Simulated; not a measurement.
Consider the redistribution: `O[SiH2][O][GeH2][OH]` + `C[BH][ZnH]` → `O[SiH2][BH][ZnH]` + `C[O][GeH2][OH]`.

Calculated with an electronic-structure code (gas phase, PBE0-D4/def2-TZVP geometries, no zero-point term in ΔE). CBS: MP2 limit from def2 TZ/QZ plus the TZ coupled-cluster correction, frozen cores. DFT in def2-TZVPP. For Ge outer-core shells are correlated without core-valence functions, which leaves a few kJ/mol of doubt a bond. Scalar relativity is left out up to krypton. Each species was taken in one conformer, which may not be the lowest.

CCSD(T)/CBS gives +57.2 kcal/mol.

(1) Another level gave +54.2 kcal/mol. Which?
A. PBE0-D4/def2-TZVPP
B. HF/def2-TZVPP
C. CCSD(T)/def2-TZVPP
D. MP2/def2-TZVPP

Largest T1 diagnostic among the species: 0.014.

Results:

(1) A. PBE0-D4 54.2, CCSD(T)/def2-TZVPP 56.6, HF/def2-TZVPP 58.3, MP2/def2-TZVPP 59.8 kcal/mol.

From PBE to PBE0 (25 % exact exchange), in def2-TZVPP and without D4, ΔE moves by +1.8 kcal/mol.

Wall times of runs on species here: PBE0-D4/def2-TZVP vibrational analysis (2 runs), 73 s to 1.7 min each. They ran on 2 to 4 threads of Arm Neoverse V1 (where recorded). Some shared hosts; development build.
